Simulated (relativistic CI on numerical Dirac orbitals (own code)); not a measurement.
## What each ingredient does to the levels of Mt CIV

Base calculation: Dirac-Coulomb-Breit CI, orbitals from a KLI potential per configuration, QED by a radiative potential, unscaled Slater integrals.

Configurations in the expansion (outside the closed core 1s2): 2s2 2p2, 2s 2p3, 2p4, 2s2 2p 3s, 2s2 2p 3p, 2s2 2p 3d, 2p3 3s, 2p3 3p, 2s 2p2 3s, 2p3 3d, 2s 2p2 3p, 2s2 2p 4s, 2s2 2p 4p, 2s 2p2 3d, 2s2 3s2, 2s2 2p 4d, 2s2 2p 4f, 2s2 3s 3p, 2s2 3s 3d, 2s2 2p 5s, 2s2 3p2, 2s2 2p 5p, 2s2 2p 5d, 2s2 2p 5f, 2s2 2p 5g, 2s2 3p 3d, 2s2 3d2, 2s 2p 3s2, 2s 2p2 4s, 2s 2p2 4p, 2s 2p 3s 3p, 2s 2p2 4d, 2s 2p2 4f, 2s 2p 3s 3d, 2s 2p 3p2, 2s 2p 3p 3d. Levels of other configurations are missing.

Variants: (1) non-relativistic limit. Shifts of the energy above 2s2 2p2 3P_0, in eV, for the lowest level and the first level of each name with at least 55 % of one term (blank where a level changes its place among those of its configuration and J or its character, or is not in the variant):

| Level | Base | Δ(1) |
| --- | --- | --- |
| 2s2 2p2 3P_0 | 0.0 | 0.0 |
| 2s2 2p2 3P_1 | 9640.9 | -9640.9 |
| 2s2 2p2 1D_2 | 9651.2 |  |
| 2s2 2p2 3P_2 | 19407.3 |  |
| 2s2 2p2 1S_0 | 19523.1 | -19396.9 |
| 2s 2p3 3D°_3 | 19863.4 | -19518.4 |
| 2s 2p3 3P°_0 | 20013.8 | -19607.7 |
| 2s 2p3 1D°_2 | 20047.2 |  |
| 2s 2p3 3P°_1 | 20054.8 |  |
| 2p4 3P_2 | 20644.0 | -19842.3 |
| 2p4 1S_0 | 20761.5 |  |
| 2s2 2p 3s 3P°_0 | 28117.3 | -7119.4 |
| 2s2 2p 3s 3P°_1 | 28119.1 | -7121.2 |
| 2s2 2p 3p 3D_1 | 28265.1 |  |
| 2s2 2p 3p 3P_0 | 28381.0 | -7255.4 |
| 2s 2p2 3s 3P_0 | 28739.5 | -7495.1 |
| 2p4 3P_1 | 30365.0 | -29563.3 |
| 2p4 1D_2 | 30375.4 | -29513.3 |
| 2s2 2p 3d 3F°_2 | 31262.2 |  |
| 2s2 2p 4s 3P°_1 | 37575.2 |  |
| 2s2 2p 4s 3P°_0 | 37575.3 |  |
| 2s2 2p 4p 3D_1 | 37634.3 |  |

At this charge energies of transitions that change n are usually good to better than 1 %, and those within a shell (Δn = 0) to a few per cent.

Ionisation energy from the two ground configurations alone: base 48532.2 eV. The NIST ASD value (theoretical) is 48500 eV.

LS names give the leading component of a level, which can be under half, so a name can repeat, a term be missing and a line seem to break the LS rules.

Timing: of two timed runs behind this, the shorter needed 0.82 s of wall time and the longer 3.9 s, on one thread (processor not recorded).
